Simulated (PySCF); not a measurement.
F₂O (SMILES FOF), singlet, at a GFN2-xTB geometry; PBE0/6-31G*, SS(V)PE(dimethylsulfoxide) in PySCF.

PySCF was given this input:
```python
from pyscf import gto, scf, dft, solvent

mol = gto.Mole()
mol.atom = '''
    F     0.01888970    1.09187156   -0.24723650
    O    -0.02243225   -0.00276003    0.56897714
    F     0.00105008   -1.08941820   -0.25852096
'''
mol.basis = '6-31g*'
mol.verbose = 4
mol.build()

mf = dft.RKS(mol)
mf.xc = 'pbe0'
mf = mf.PCM()
mf.with_solvent.method = 'SS(V)PE'
mf.with_solvent.eps = 46.826
mf.kernel()
```

The log (banner, timings and long lists left out):

```
PySCF version 2.14.0

[INPUT] verbose = 4
[INPUT] num. atoms = 3
[INPUT] num. electrons = 26
[INPUT] charge = 0
[INPUT] spin (= nelec alpha-beta = 2S) = 0
[INPUT] symmetry False subgroup None
[INPUT] Mole.unit = angstrom
[INPUT] Symbol           X                Y                Z      unit          X                Y                Z       unit  Magmom
[INPUT]  1 F      0.018889700000   1.091871560000  -0.247236500000 AA    0.035696359575   2.063338211602  -0.467209272996 Bohr   0.0
[INPUT]  2 O     -0.022432250000  -0.002760030000   0.568977140000 AA   -0.042390808858  -0.005215700796   1.075210965738 Bohr   0.0
[INPUT]  3 F      0.001050080000  -1.089418200000  -0.258520960000 AA    0.001984363609  -2.058702033117  -0.488533811860 Bohr   0.0

nuclear repulsion = 75.4313551044568
number of shells = 18
number of NR pGTOs = 81
number of NR cGTOs = 42
basis = 6-31g*
ecp = {}

******** <class 'pyscf.solvent._attach_solvent.PCMRKS'> ********
method = PCMRKS
initial guess = minao
damping factor = 0
level_shift factor = 0
DIIS = <class 'pyscf.scf.diis.CDIIS'>
diis_start_cycle = 1
diis_space = 8
diis_damp = 0
SCF conv_tol = 1e-09
SCF conv_tol_grad = None
SCF max_cycles = 50
direct_scf = True
direct_scf_tol = 1e-13
XC library pyscf.dft.libxc version 7.1.2
    S. Lehtola, C. Steigemann, M. J. T. Oliveira, and M. A. L. Marques,  SoftwareX 7, 1–5 (2018)
XC functionals = pbe0
    C. Adamo and V. Barone,  J. Chem. Phys. 110, 6158 (1999)
    M. Ernzerhof and G. E. Scuseria,  J. Chem. Phys. 110, 5029 (1999)
radial grids:
    Treutler-Ahlrichs [JCP 102, 346 (1995); DOI:10.1063/1.469408] (M4) radial grids

becke partition: Becke, JCP 88, 2547 (1988); DOI:10.1063/1.454033
pruning grids: <function nwchem_prune>
grids dens level: 3
symmetrized grids: False
atomic radii adjust function: <function treutler_atomic_radii_adjust>
small_rho_cutoff = 0
******** <class 'pyscf.solvent.pcm.PCM'> (In testing) ********

WARN: PCM is an experimental feature. It is still in testing.
Features and APIs may be changed in the future.

lebedev_order = 29 (302 grids per sphere)
eps = 46.826
frozen = False
Set gradient conv threshold to 3.16228e-05
Initial guess from minao.
tot grids = 42608
PCM E_diel = -0.000393920733742475
Solvent Energy = -0.000393920733742475
init E= -274.64268932668
  HOMO = -0.289368188545112  LUMO = -0.077124553645175  gap/eV = 5.77544
PCM E_diel = -0.00153685585873081
Solvent Energy = -0.00153685585873081
cycle= 1 E= -274.332470474462  delta_E= 0.31  |g|= 0.537  |ddm|= 1.94
  HOMO = -0.35258974674271  LUMO = -0.0798807107577133  gap/eV = 7.42079
PCM E_diel = -0.0035969877119615
Solvent Energy = -0.0035969877119615
cycle= 2 E= -274.225376526247  delta_E= 0.107  |g|= 0.97  |ddm|= 0.719
  HOMO = -0.329348633425241  LUMO = -0.0470918489287877  gap/eV = 7.68060
PCM E_diel = -0.0003670145248449
Solvent Energy = -0.0003670145248449
cycle= 3 E= -274.380195252376  delta_E= -0.155  |g|= 0.0783  |ddm|= 0.517
  HOMO = -0.33124762717314  LUMO = -0.0418759792272301  gap/eV = 7.87420
PCM E_diel = -0.000271530148882113
Solvent Energy = -0.000271530148882113
cycle= 4 E= -274.381270876191  delta_E= -0.00108  |g|= 0.00819  |ddm|= 0.0524
  HOMO = -0.332223651917527  LUMO = -0.0429379553375759  gap/eV = 7.87186
PCM E_diel = -0.000274543279332626
Solvent Energy = -0.000274543279332626
cycle= 5 E= -274.381281044258  delta_E= -1.02e-05  |g|= 0.00228  |ddm|= 0.00465
  HOMO = -0.33166796216435  LUMO = -0.0423214935326617  gap/eV = 7.87352
PCM E_diel = -0.000275388887248349
Solvent Energy = -0.000275388887248349
cycle= 6 E= -274.381281994226  delta_E= -9.5e-07  |g|= 0.000251  |ddm|= 0.00161
  HOMO = -0.331696978332733  LUMO = -0.0423644389488325  gap/eV = 7.87314
PCM E_diel = -0.000275407063791365
Solvent Energy = -0.000275407063791365
cycle= 7 E= -274.38128201101  delta_E= -1.68e-08  |g|= 4.35e-05  |ddm|= 0.000273
  HOMO = -0.331693811650883  LUMO = -0.0423630233157644  gap/eV = 7.87309
PCM E_diel = -0.000275427663157187
Solvent Energy = -0.000275427663157187
cycle= 8 E= -274.381282011567  delta_E= -5.57e-10  |g|= 1.37e-05  |ddm|= 6.08e-05
  HOMO = -0.331693045837691  LUMO = -0.0423623042983432  gap/eV = 7.87309
PCM E_diel = -0.000275433385942824
Solvent Energy = -0.000275433385942824
Extra cycle  E= -274.381282011513  delta_E= 5.39e-11  |g|= 2.29e-05  |ddm|= 2.08e-05
converged SCF energy = -274.381282011513
```
